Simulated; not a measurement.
## Ligand exchange: BH(SH)2 + Al(CH3)(SH)2 → B(SH)3 + AlH(CH3)(SH)

Species: BH(SH)2, singlet; Al(CH3)(SH)2, singlet; B(SH)3, singlet; AlH(CH3)(SH), singlet. The partners trade H for SH: B–H and Al–SH bonds give way to B–SH and Al–H.

Shapes, held fixed at every level: PBE0-D4/def2-TZVP. Flexible molecules stand in one conformer, not always the lowest. Programs: an electronic-structure code. Electronic energies: no zero-point or thermal term.

Task: Estimate ΔE of this reaction.

Result: The highest level, CCSD(T)/CBS estimate, gives ΔE = +65.5 kJ/mol; the levels span +60.1 to +72.9. The column of differences is taken from that level and isn't an error. No measured value is set beside it here. The CBS estimate extrapolates MP2 from def2-TZVPP and def2-QZVPP and adds CCSD(T) − MP2 in the triple-zeta set, cores frozen. Core time is wall time times threads, on shared x86 and Arm servers, and rough.

| level | kind | ΔE (kJ/mol) | less CCSD(T)/CBS estimate | core time (sum over the molecules) |
| --- | --- | --- | --- | --- |
| HF/def2-TZVPP | Hartree–Fock | +72.9 | +7.4 | – |
| PBE-D4/def2-TZVPP | GGA | +60.1 | -5.4 | 34 s |
| B3LYP-D4/def2-TZVPP | global hybrid | +63.5 | -2.0 | 42 s |
| wB97M-V/def2-TZVPP | range-separated hybrid | +64.5 | -1.0 | 1.7 min |
| B2PLYP/def2-TZVPP | double hybrid | +66.1 | +0.6 | 47 s |
| CCSD/def2-TZVPP | coupled cluster or CI | +66.9 | +1.4 | – |
| CCSD(T)/CBS estimate | coupled cluster or CI | +65.5 | 0.0 | 6.1 min |

Time and hardware: 23 of the runs behind this (inputs of 6 to 9 atoms) took 2.9 s to 2.4 min of wall time each (median 7.5 s), on 2 threads of AMD EPYC 7R13 (where recorded), plus one NVIDIA H100 GPU for one of the runs. Some hosts and some GPUs were shared with other jobs. The program was a development build.
